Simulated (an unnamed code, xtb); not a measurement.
**Ligand exchange: SiH3Cl + C2H4AlCl → SiH4 + C2H3AlCl2**

Species: SiH3Cl (chlorosilane) `[SiH3]Cl`, singlet; C2H4AlCl `C=[CH][AlH][Cl]`, singlet; SiH4 (silane) `[SiH4]`, singlet; C2H3AlCl2 `C=[CH][Al]([Cl])[Cl]`, singlet. The partners trade Cl for H: Si–Cl and Al–H bonds give way to Si–H and Al–Cl.

Shapes, held fixed at every level: PBE0-D4/def2-TZVP. Flexible molecules stand in one conformer, not always the lowest. Programs: unnamed code, xtb 6.7.1. The zero-point and thermal change to 298 K, harmonic and unscaled (PBE0-D4/def2-TZVP), is +1.8 kJ/mol.

```tsv
level	kind	ΔH(298 K) (kJ/mol)	less CCSD(T)/CBS estimate
GFN2-xTB	semi-empirical	-52.4	+21.5
HF/def2-SVP	Hartree–Fock	-81.4	-7.5
SPW92/def2-TZVPP	LDA	-72.2	+1.7
PBE-D4/def2-TZVPP	GGA	-72.3	+1.6
r2SCAN0-D4/def2-TZVPP	global hybrid	-76.0	-2.1
wB97M-V/def2-TZVPP	range-separated hybrid	-72.2	+1.7
wB97X-V/def2-TZVPP	range-separated hybrid	-72.1	+1.8
MP2/def2-SVP	perturbation theory	-86.3	-12.4
CCSD(T)/CBS estimate	coupled cluster or CI	-73.9	0.0
```

The highest level, CCSD(T)/CBS estimate, gives ΔH(298 K) = -73.9 kJ/mol; the levels span -86.3 to -52.4. The column of differences is taken from that level and isn't an error. No measured value is set beside it here. The CBS estimate extrapolates MP2 from def2-TZVPP and def2-QZVPP and adds CCSD(T) − MP2 in the triple-zeta set, cores frozen.

The unnamed code was a development build.
